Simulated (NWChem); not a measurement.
System: AlH₃SOF₂; SMILES of its parts S.[OH][Al]([F])[F]

NWChem input:

```
start job
memory heap 200 mb stack 900 mb global 1100 mb
geometry units angstroms noautoz
  Al     0.020723    -0.621478    -0.078861
  F      1.246245    -1.246580     0.859963
  F     -1.510534    -0.699861     0.584553
  O      0.177270    -0.604618    -1.780993
  H      0.462514    -1.349497    -2.311231
  S      0.222662     1.854112     0.059227
  H      0.050071     1.858258    -1.284496
  H     -1.098424     1.987686     0.318997
end
basis spherical
  Al library def2-svp
  F library def2-svp
  O library def2-svp
  H library def2-svp
  S library def2-svp
end
dft
  xc m05-2x
  iterations 150
  mulliken
end
task dft energy
```

The geometry was optimised at PBE0/def2-SVP.

**Question.** Predict the main results of this run. (M05-2X/def2-SVP.) Quantities: energy (Ha); highest occupied level (eV); orbital gap (eV); dipole (D).

**Answer.** The energy (Ha) comes out as -917.11, the highest occupied level (eV) is -10.49 and the orbital gap (eV) is 11.48. The dipole (D) is 3.74.
